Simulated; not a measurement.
Species: Rn II. Configuration: [Kr] 4d10 4f14 5s2 5p5 5d10 6s2 6p6 (not the ground configuration).

All-electron calculation, scalar-relativistic Kohn-Sham, LDA (Slater exchange, Perdew-Wang correlation), spin-polarised, spherical densities, finite nucleus; open shells are filled with parallel spins first (spin-orbit coupling, left out, can overturn this in heavy ions); Fermi nuclear charge, rms radius 5.6915 fm. Program: a radial shooting solver on a logarithmic mesh with Libxc functionals.

Energy parts (eV):
| part | energy |
|---|---|
| total | -640289.39 |
| kinetic | 733473.12 |
| electron-nucleus | -1604732.99 |
| Hartree | 242030.88 |
| exchange-correlation | -11060.41 |

Orbitals (lengths in bohr, moments of r in powers of bohr; r(max) is where P^2 peaks; r(90%) holds 90 % of the orbital's charge):
| orbital | occ. | eigenvalue (eV) | r(90%) | <r^4> | r(max) |
|---|---|---|---|---|---|
| 1s up | 1 | -98497.58 | 0.0277 | 2.790e-07 | 0.009136 |
| 1s down | 1 | -98497.36 | 0.0277 | 2.790e-07 | 0.009136 |
| 2s up | 1 | -17955.76 | 0.0986 | 0.00003943 | 0.05346 |
| 2s down | 1 | -17955.63 | 0.0986 | 0.00003943 | 0.05346 |
| 2p up | 3 | -15242.36 | 0.0948 | 0.00003378 | 0.04491 |
| 2p down | 3 | -15242.19 | 0.0948 | 0.00003378 | 0.04491 |
| 3s up | 1 | -4418.247 | 0.240 | 0.001403 | 0.1509 |
| 3s down | 1 | -4418.102 | 0.240 | 0.001403 | 0.1509 |
| 3p up | 3 | -3650.622 | 0.248 | 0.001601 | 0.1520 |
| 3p down | 3 | -3650.464 | 0.248 | 0.001601 | 0.1520 |
| 3d up | 5 | -2911.954 | 0.233 | 0.001229 | 0.1239 |
| 3d down | 5 | -2911.801 | 0.233 | 0.001229 | 0.1239 |
| 4s up | 1 | -1067.095 | 0.511 | 0.02966 | 0.3376 |
| 4s down | 1 | -1066.856 | 0.511 | 0.02964 | 0.3376 |
| 4p up | 3 | -815.5383 | 0.552 | 0.04022 | 0.3578 |
| 4p down | 3 | -815.2804 | 0.552 | 0.04019 | 0.3578 |
| 4d up | 5 | -538.4960 | 0.592 | 0.05230 | 0.3622 |
| 4d down | 5 | -538.2051 | 0.592 | 0.05221 | 0.3622 |
| 4f up | 7 | -236.3053 | 0.638 | 0.07127 | 0.3202 |
| 4f down | 7 | -235.9748 | 0.637 | 0.07100 | 0.3201 |
| 5s up | 1 | -219.5964 | 1.08 | 0.6057 | 0.7179 |
| 5s down | 1 | -218.5976 | 1.08 | 0.6066 | 0.7176 |
| 5p up | 3 | -145.1047 | 1.23 | 1.014 | 0.7972 |
| 5p down | 2 | -144.1287 | 1.24 | 1.019 | 0.7972 |
| 5d up | 5 | -62.1320 | 1.55 | 2.500 | 0.9253 |
| 5d down | 5 | -61.3411 | 1.55 | 2.538 | 0.9265 |
| 6s up | 1 | -33.4343 | 2.55 | 18.59 | 1.601 |
| 6s down | 1 | -33.2708 | 2.56 | 18.78 | 1.604 |
| 6p up | 3 | -17.4976 | 3.30 | 50.98 | 1.954 |
| 6p down | 3 | -17.4150 | 3.31 | 51.54 | 1.959 |

The highest occupied level is 6p down at -17.415 eV. Summed over all electrons, <r^2> = 66.35 bohr^2, which gives a Langevin (diamagnetic) susceptibility term of -52.5 x 10^-6 cm^3/mol.

The run behind this took 0.23 s of wall time on one thread (processor not recorded).
